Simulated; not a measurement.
Abstraction of Cl: GeH2(CH3)Cl + CHBrF → GeH2(CH3) + CHBrClF

Species: GeH2(CH3)Cl, singlet; CHBrF `F[CH]Br`, doublet; GeH2(CH3), doublet; CHBrClF `FC(Cl)Br`, singlet. A radical takes Cl: the energy is the difference in strength between the Ge–Cl bond broken and the C–Cl bond made.

Shapes, held fixed at every level: PBE0-D4/def2-TZVP. Programs: an electronic-structure code. The zero-point and thermal change to 298 K, harmonic and unscaled (PBE0-D4/def2-TZVP), is +1.0 kJ/mol.

Problem. Estimate ΔH(298 K) of this reaction.

Solution. The highest level, CCSD(T)/def2-TZVPP, gives ΔH(298 K) = +86.1 kJ/mol; the levels span +63.8 to +122.4. The column of differences is taken from that level and isn't an error. No measured value is set beside it here. Open shells run unrestricted. Relativity is left out for Br, Ge. Outer-core shells of Br, Ge are correlated, in sets that cover them unevenly.

```tsv
level	kind	ΔH(298 K) (kJ/mol)	less CCSD(T)/def2-TZVPP
HF/def2-SVP	Hartree–Fock	+122.4	+36.3
SPW92/def2-TZVPP	LDA	+63.8	-22.3
PBE-D4/def2-TZVPP	GGA	+75.8	-10.3
r2SCAN-D4/def2-TZVPP	meta-GGA	+90.0	+3.9
BHLYP-D4/def2-TZVPP	global hybrid	+99.1	+13.0
r2SCAN0-D4/def2-TZVPP	global hybrid	+95.0	+8.9
wB97M-V/def2-TZVPP	range-separated hybrid	+79.3	-6.8
CCSD(T)/def2-TZVPP	coupled cluster or CI	+86.1	0.0
```

Run times: 36 timed runs behind this (inputs of 4 to 8 atoms) needed 0.85 s to 1.7 min of wall time each (median 3.9 s), on 2 threads (processor not recorded). Of these: PBE-D4/def2-TZVPP single point (4 runs), 1.6 to 2.7 s each; PBE0-D4/def2-TZVP vibrational analysis (4 runs), 41 s to 1.7 min each. The times give a sense of scale, and aren't a controlled comparison. The program was a development build.
